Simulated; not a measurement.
The numbers below are computed, except where a source is named.
The astatine ion At4+, 81 electrons, occupied as [Hg] 6p1 (the NIST ground configuration). Level of theory: Dirac Kohn-Sham, BLYP, spin-unpolarised, spherical densities, point nucleus; open shells are shared between the two j in proportion to 2j + 1 (a radial shooting solver on a logarithmic mesh with Libxc functionals).

Unscreened Slater integrals over Kohn-Sham orbitals (eV). Large and small components are both included.

\begin{tabular}{lr}
integral & value \\ \hline
F0(6p3/2,6p3/2) & 10.931 \\
F2(6p3/2,6p3/2) & 6.0388 \\
F0(6p3/2,6p1/2) & 11.403 \\
G2(6p3/2,6p1/2) & 6.0795 \\
F0(6p3/2,6s1/2) & 11.935 \\
G1(6p3/2,6s1/2) & 7.2788 \\
F0(6p3/2,5d5/2) & 13.246 \\
F2(6p3/2,5d5/2) & 4.4785 \\
G1(6p3/2,5d5/2) & 1.5283 \\
G3(6p3/2,5d5/2) & 1.4039 \\
F0(6p1/2,6p1/2) & 11.979 \\
F0(6p1/2,6s1/2) & 12.641 \\
G1(6p1/2,6s1/2) & 8.6389 \\
F0(6p1/2,5d5/2) & 14.321 \\
G3(6p1/2,5d5/2) & 1.9957 \\
F0(6s1/2,6s1/2) & 13.474 \\
F0(6s1/2,5d5/2) & 15.743 \\
G2(6s1/2,5d5/2) & 3.2630 \\
F0(5d5/2,5d5/2) & 21.794 \\
F2(5d5/2,5d5/2) & 11.511 \\
F4(5d5/2,5d5/2) & 7.7590 \\
\end{tabular}

Cost: the run behind this took 0.36 s (wall time) on one thread (processor not recorded).
